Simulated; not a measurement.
Coupled-cluster diagnostics for the cluster CoO2⁻.

Geometry of the singlet (r2SCAN-D4/def2-TZVPD):

```xyz
3

Co    0.000    0.000    0.000
O    -0.393    1.530   -0.260
O     0.393   -1.530    0.260
```

Correlated methods freeze 7 core orbitals; core or outer-core shells of Co are correlated, in sets that lack core-valence functions. In CCSD on the charge -1 triplet the largest single amplitude is 0.22, so its Hartree–Fock determinant may place the open shell otherwise than the density functionals do. The geometry of the singlet was relaxed on an unsound state (restricted singlet, unstable towards broken spin symmetry). The structure comes from a short search, and lower isomers may exist.

Geometry of the charge -1 triplet (r2SCAN-D4/def2-TZVPD):

```tsv
atom	x (Å)	y (Å)	z (Å)
Co1	0.0000	0.0000	0.0000
O2	1.0412	-1.2233	0.4042
O3	-1.0412	1.2233	-0.4042
```

Geometry of the charge -1 quintet (r2SCAN-D4/def2-TZVPD):

```xyz
3

Co    0.000    0.000    0.000
O    -0.084   -1.300    1.062
O     0.084    1.300   -1.062
```

(1) Estimate the CCSD(T) correlation energy, the shares of MP2 and (T), T1 and the reference's ⟨S²⟩ for: charge -1, singlet, own geometry in def2-TZVPPD; charge -1, triplet, own geometry in def2-TZVPPD; charge -1, quintet, own geometry in def2-TZVPPD; charge 0, doublet, vertical in def2-TZVPPD; and the rough time on 4 threads of Arm Neoverse N1 on a shared host.

Results:

(1) 
| state | basis | correlation (eV) | MP2 share (%) | (T) share (%) | T1 | ⟨S²⟩ (pure) | wall time | remarks |
| --- | --- | --- | --- | --- | --- | --- | --- | --- |
| charge -1, singlet, own geometry | def2-TZVPPD | -36.626 | 97.7 | 7.0 | 0.072 | 0.00 (0.00) | 39 s | flagged by the program, large T1 (0.072), restricted SCF unstable |
| charge -1, triplet, own geometry | def2-TZVPPD | -31.819 | 95.5 | 5.2 | 0.075 | 3.02 (2.00) | 3.6 min | large T1 (0.075), spin-contaminated (⟨S²⟩ 3.02) |
| charge -1, quintet, own geometry | def2-TZVPPD | -32.291 | 96.7 | 5.0 | 0.058 | 6.11 (6.00) | 61 s | large T1 (0.058) |
| charge 0, doublet, vertical | def2-TZVPPD | -29.644 | 92.6 | 4.9 | 0.082 | 2.68 (0.75) | 3.1 min | large T1 (0.082), spin-contaminated (⟨S²⟩ 2.68) |
Customary marks for T1 are 0.02 (closed shells), 0.045 (open shells) and about 0.05 (3d metals). T1 exceeds 0.02 in 4 of 4 rows and 0.045 in 4; the higher it lies, the less the single-reference result can be trusted.
